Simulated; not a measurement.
Excited configurations of the californium ion Cf+: one electron is placed in a higher orbital outside [Rn] 5f10. The ground configuration is [Rn] 5f10 7s1. Calculated with a radial shooting solver on a logarithmic mesh with Libxc functionals: scalar-relativistic Kohn-Sham, r2SCAN, spin-polarised, spherical densities, finite nucleus; open shells are filled with parallel spins first (spin-orbit coupling, left out, can overturn this in heavy ions); meta-GGA in the generalised Kohn-Sham scheme; Fermi nuclear charge, rms radius 5.84 fm (estimated from 0.836 A^(1/3) + 0.57 fm). Excitation = E - E(ground); binding = E(ion) - E, where the ion is the core of charge +2; n* = 2/sqrt(2 binding) in atomic units, and the quantum defect is n - n*.

outer orbital  excitation (eV)  binding (eV)     n*  quantum defect  eigenvalue (eV)  <r> (bohr)
6d                       2.954         9.343  2.413           3.587           -6.018       3.075
6f                       8.883         3.414  3.992           2.008           -2.437       8.925
7p                       4.302         7.995  2.609           4.391           -6.255       4.900
7d                       7.780         4.518  3.471           3.529           -3.406       7.850

The Delta-SCF ionisation energy is 12.298 eV (NIST Atomic Spectra Database: 12.0 eV, semi-empirical). Self-interaction in the functional shifts the binding energies and quantum defects, so they are the method's values and not measured ones. Open shells are spherical and high-spin; term and fine-structure splittings are not resolved. Spin-orbit splitting is averaged out at the scalar-relativistic level.

Run times: 6 timed runs behind this needed 0.22 to 2.1 s of wall time each (median 0.24 s), on one thread (processor not recorded).
